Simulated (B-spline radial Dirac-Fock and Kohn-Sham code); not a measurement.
## Db²⁺: M4-N67N67 lines in intermediate coupling

System: dubnium as Db²⁺ in the configuration 1s2 2s2 2p6 3s2 3p6 3d10 4s2 4p6 4d10 4f14 5s2 5p6 5d10 5f14 6s2 6p6 6d2 7s1 (predicted ground configuration).

The run's input, task.json:

```json
{"items": [{
  "Z": 105,
  "q": 2,
  "cfg": [[1, 0, 2], [2, 0, 2], [2, 1, 6], [3, 0, 2], [3, 1, 6], [3, 2, 10], [4, 0, 2], [4, 1, 6], [4, 2, 10], [4, 3, 14], [5, 0, 2], [5, 1, 6], [5, 2, 10], [5, 3, 14], [6, 0, 2], [6, 1, 6], [6, 2, 2], [7, 0, 1]],
  "A": 268,
  "rrms": 5.9599,
  "do": ["binding", "quiet", "double"]
}]}
```

Launch: `python xray_run.py task.json out`

These are calculated numbers from an atomic code on a B-spline grid; the model is relaxed Dirac-Fock hole states (ΔSCF) with Breit and QED corrections and a finite nucleus. The two-hole levels come from diagonalising the Coulomb interaction among the jj configurations; intensities are independent-particle Coulomb rates. Kinetic energies are from the vacuum level. Correlation and solid-state effects are left out. Open outer shells are spectators and are not coupled to the holes.

| kinetic energy (eV) | J | leading jj holes (weight) | leading LS term (weight) | intensity (%) |
| --- | --- | --- | --- | --- |
| 3891.1 | 0 | N6N6 (0.97) | ¹S0 (0.60) | 0.8 |
| 3905.8 | 2 | N6N6 (0.97) | ¹D2 (0.45) | 4.6 |
| 3911.8 | 4 | N6N6 (1.00) | ³H4 (0.70) | 20.6 |
| 3924.1 | 1 | N6N7 (1.00) | ³P1 (1.00) | 0.5 |
| 3926.3 | 6 | N6N7 (0.98) | ¹I6 (0.93) | 50.9 |
| 3928.1 | 2 | N6N7 (0.96) | ³P2 (0.57) | 0.8 |
| 3934.3 | 3 | N6N7 (1.00) | ³F3 (1.00) | 2.6 |
| 3934.8 | 4 | N6N7 (1.00) | ¹G4 (0.37) | 7.4 |
| 3937.1 | 5 | N6N7 (1.00) | ³H5 (1.00) | 11.1 |
| 3940.4 | 0 | N7N7 (0.97) | ³P0 (0.60) | 0.0 |
| 3951.6 | 2 | N7N7 (0.98) | ¹D2 (0.53) | 0.4 |
| 3958.5 | 4 | N7N7 (1.00) | ³F4 (0.60) | 0.2 |
| 3960.2 | 6 | N7N7 (0.98) | ³H6 (0.93) | 0.1 |

The strongest line, by its leading LS label ¹I6, lies at 3926.3 eV. The mean weight of the leading component is 0.99 in jj and 0.71 in LS coupling, so jj labels describe these levels better.

Run: 110 s of CPU time on 1 thread of Neoverse-N1 (shared host), peak memory 0.69 GiB.
